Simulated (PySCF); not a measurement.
The multiplicity was assumed; other spin states weren't computed.

Excitations are Tamm–Dancoff values on a coarser integration grid. The basis has no diffuse functions, so Rydberg states are missing or too high.

Z-matrix (Å, degrees):
```
Al
O 1 1.7392
O 1 1.7392 2 112.94
Al 2 1.7392 1 101.99 3 -64.85
O 4 1.7392 2 112.94 1 -64.85
Al 3 1.7392 1 101.99 2 64.85
O 6 1.7392 3 112.94 1 64.85
O 6 1.7392 7 112.94 3 129.69
Al 7 1.7392 6 101.99 8 64.85
O 9 1.7392 7 112.94 6 64.85
```
Charge 0, spin multiplicity 1.

Q: What total energy, S1 excitation (TDA) and HOMO–LUMO gap does PySCF with ωB97X-D3(BJ)/def2-SVP // B3LYP-D3(BJ)/def2-SVP give?

A: 
```json
{
 "total_energy": "-1421.0858 Ha",
 "S1 excitation (TDA)": "4.52 eV",
 "HOMO–LUMO gap": "9.42 eV"
}
```
